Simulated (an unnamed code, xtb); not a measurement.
One start, two levels: Cl3Cu3, start arrangement: linear chain, atoms in the order Cu-Cl-Cu-Cl-Cu-Cl.

```xyz
6

Cu    -1.7804    -3.7740    -3.9724
Cl    -1.0682    -2.2644    -2.3835
Cu    -0.3561    -0.7548    -0.7945
Cl     0.3561     0.7548     0.7945
Cu     1.0682     2.2644     2.3835
Cl     1.7804     3.7740     3.9724
```
Charge 0, spin multiplicity 1.

With GFN2-xTB in xtb 6.7.1 the first stationary point (saddle of order 4, 55i, 54i, 30i, 30i cm⁻¹; C∞v, probably held by the symmetry of the start) lies 16.1 kcal/mol below the start; after following the imaginary mode down by a further 8.87 kcal/mol, the atoms rearrange to a network that is planar, 7 bonds (1 Cl with 1 neighbour, 2 Cl with 2 neighbours, 1 Cu with 2 neighbours, 1 Cu with 3 neighbours, 1 Cu with 4 neighbours); point group Cs.

Question: What does PBE0-D3(BJ)/def2-TZVP, restricted in the unnamed code give from the same start?

Answer: A different structure: the first stationary point (saddle of order 4, 74i, 74i, 58i, 58i cm⁻¹; C∞v, probably held by the symmetry of the start) lies 13.2 kcal/mol below the start; after following the imaginary mode down by a further 72.0 kcal/mol, the atoms rearrange to a network that is planar, 9 bonds (3 Cl with 2 neighbours, 3 Cu with 4 neighbours); point group D3h.
Bonds (Å): Cu1–Cl2 2.178, Cu1–Cu3 2.621, Cu1–Cl4 2.178, Cu1–Cu5 2.621, Cl2–Cu3 2.178, Cu3–Cu5 2.621, Cu3–Cl6 2.178, Cl4–Cu5 2.178, Cu5–Cl6 2.178; angles (°): Cl2–Cu1–Cu3 53.0, Cl2–Cu1–Cl4 166.0, Cl2–Cu1–Cu5 113.0, Cu3–Cu1–Cl4 113.0, Cu3–Cu1–Cu5 60.0, Cl4–Cu1–Cu5 53.0, Cu1–Cl2–Cu3 74.0, Cu1–Cu3–Cl2 53.0, Cu1–Cu3–Cu5 60.0, Cu1–Cu3–Cl6 113.0, Cl2–Cu3–Cu5 113.0, Cl2–Cu3–Cl6 166.0, Cu5–Cu3–Cl6 53.0, Cu1–Cl4–Cu5 74.0 (the first ones only).  Bonds are judged by distance (1.2 times the sum of covalent radii, 1.32 for bridging hydrogen, 1.5 where pieces are held stiffly; atoms across a flat four-ring of two O, N, S or halogen bridges, and doubly bridged s-block atoms, are not joined).
